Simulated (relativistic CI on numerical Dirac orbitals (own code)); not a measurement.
Sensitivity of the levels of Lv⁴⁹⁺ to α and to the nuclear radius

Computed by Dirac-Coulomb-Breit CI, separate exchange-only KLI orbitals for each configuration, derivatives by finite differences, unscaled Slater integrals, QED left out (own radial code, finite nucleus).

CI space (outside the closed core [Kr] 4d10 4f14): 5s²5p⁵, 5s²5p⁴5d, 5s5p⁶, 5s²5p⁴5f, 5s5p⁵5d, 5s5p⁵5f. Double excitations out of closed p, d and f shells are left out; levels of such configurations are missing from the list, as are those of other unlisted configurations, and high levels can miss mixing partners.

With x = (α/α₀)² − 1 an excitation energy changes as ω = ω₀ + qx; K = 2q/ω₀ is the relative enhancement. Terms are leading LS components, so labels can repeat. The field-shift factor is F = δν/δ⟨r²⟩ for the transition from the lowest level.

Lowest level 5s²5p⁵ ²P°3/2.

```
          Level  ω₀ (cm⁻¹)   q (cm⁻¹)  F (GHz/fm²)
 5s²5p⁴5d ²D3/2    1434041     106200          460
 5s²5p⁴5d ⁴D5/2    1461302     114600          461
 5s²5p⁴5d ⁴P1/2    1465378     114700          414
 5s²5p⁴5d ²F7/2    1472142     107400          451
 5s²5p⁴5d ²D3/2    1540946     112800          466
 5s²5p⁴5d ²F7/2    1868077     548000          672
 5s²5p⁴5d ⁴F9/2    1874122     547400          668
 5s²5p⁴5d ²P1/2    1917875     563100          503
 5s²5p⁴5d ²D5/2    1978761     548700          699
 5s²5p⁴5d ²P3/2    2033144     556600          668
 5s²5p⁴5d ²D5/2    2063803     560300          635
  5s²5p⁵ ²P°1/2    2713520  5.066e+06       -13500
5s²5p⁴5f ²F°5/2    3738104     572700          816
```

At this charge energies of transitions that change n are usually good to better than 1 %, and those within a shell (Δn = 0) to a few per cent.

Q: Which transition from the lowest level has the largest |K|?

A: 5s²5p⁵ ²P°1/2 at 2713520 cm⁻¹, K = 3.73.
